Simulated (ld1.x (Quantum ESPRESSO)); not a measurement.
## iron (Fe): PAW pseudisation with PBE, scalar-relativistic reference atom.

The input file (ld1.x (Quantum ESPRESSO) 7.5):

```
&input
   title='Fe', zed=26., rel=1, dft='PBE', iswitch=3,
   config='[Ar] 3d6 4s2 4p0',
   nld=3, rlderiv=3.85, eminld=-3.0, emaxld=5.0, deld=0.02
 /
 &inputp
   pseudotype=3, lpaw=.true., tm=.true., lloc=-1, rcloc=1.30,
   nlcc=.true.,
   which_augfun='PSQ', rmatch_augfun_nc=.true.,
   file_pseudopw='Fe.UPF', file_wfcaegen='ae.wfc', file_wfcncgen='nc.wfc', file_beta='beta', file_chi='chi', file_wfcusgen='us.wfc'
 /
6
4S  1  0   2.00   0.00  2.15  2.80  0.0
4S  1  0   0.00   0.80  2.15  2.80  0.0
4P  2  1   0.00   0.00  3.15  3.55  0.0
4P  2  1   0.00   0.35  3.15  3.55  0.0
3D  3  2   6.00   0.00  0.65  0.90  0.0
3D  3  2   0.00   0.45  0.65  0.90  0.0
 &test
   configts(1)='3d6 4s2 4p0'
 /
```

Command:

```bash
ld1.x < Fe.in > Fe.out
```

Output (shortened: banner, matrices, multipoles, cross overlaps and the repeated all-electron block are left out):

```
[... start of the log left out ...]
     s(4S/4S) =  1.000000  <r> =   2.9886  <r2> =   10.4166  r(max) =   2.4095
     s(4P/4P) =  1.000000  <r> =   4.4716  <r2> =   24.1571  r(max) =   3.3348

     ------------------------ End of All-electron run ------------------------

     --------------------- Generating PAW atomic setup --------------------

      Generating local potential from pseudized AE potential:
      Matching radius rcloc =   1.3000

      Local pseudo, rcloc= 1.306 Estimated cut-off energy=    14.58 Ry

      Computing core charge for nlcc:

       r > 0.88 : true rho core
       r < 0.88 : rho core = a sin(br)/r    a=  15.91  b=   2.73

      Integrated core pseudo-charge :   8.47
      Wfc-us  4S rcutus= 2.835  Estimated cut-off energy=     5.79 Ry
      Wfc-us  4S rcutus= 2.835  Estimated cut-off energy=     9.39 Ry
      Wfc-us  4P rcutus= 3.550  Estimated cut-off energy=     5.99 Ry
      Wfc-us  4P rcutus= 3.550  Estimated cut-off energy=     7.26 Ry
      Wfc-us  3D rcutus= 0.898  Estimated cut-off energy=   139.64 Ry
      Wfc-us  3D rcutus= 0.898  Estimated cut-off energy=   142.72 Ry

     Required augmentation: PSQ   radius:    3.550000

     Q pseudized with Bessel functions
     Expected ecutrho=     957.0555 due to l1=  2   l2=  2

 %%%%%%%%%%%%%%%%%%%%%%%%%%%%%%%%%%%%%%%%%%%%%%%%%%%%%%%%%%%%%%%%%%%%%%%%%%%%%%
     Error in routine new_paw_hamiltonian (1):
     negative rho
 %%%%%%%%%%%%%%%%%%%%%%%%%%%%%%%%%%%%%%%%%%%%%%%%%%%%%%%%%%%%%%%%%%%%%%%%%%%%%%

     stopping ...
```

The run stopped because the spherical valence density built from the smooth waves and the augmentation charge turned negative at some radius.

The run took about 0.66 s on one core of a shared server CPU.
